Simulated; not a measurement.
Z-matrix (Å, degrees):
```
C
C 1 1.2742
C 1 1.3476 2 174.14
H 3 1.0877 1 121.63 2 89.70
H 3 1.0877 4 116.75 1 179.25
H 2 1.0914 1 121.06 3 179.89
```
Charge 0, spin multiplicity 2.

Method: the program with frozen-core CCSD(T)/aug-cc-pVTZ // PBE0-D4/def2-TZVPD. The geometry is that of the parent, the allenyl anion (H₂C=C=CH⁻), before the electron was removed; the C₃H₃ radical is not relaxed. The unrestricted HF reference is strongly spin-contaminated for a doublet (⟨S²⟩ = 1.17).

* **HF energy**: -115.27679 Ha
* **MP2 correlation energy**: -0.42040 Ha

Q: Estimate the CCSD correlation energy, the (T) correction, the total energy and the T1 diagnostic.

A: 
| Quantity | Result |
|---|---|
| CCSD correlation energy | -0.46605 Ha |
| (T) correction | -0.02440 Ha |
| CCSD(T) total energy | -115.76724 Ha |
| T1 diagnostic | 0.050 |
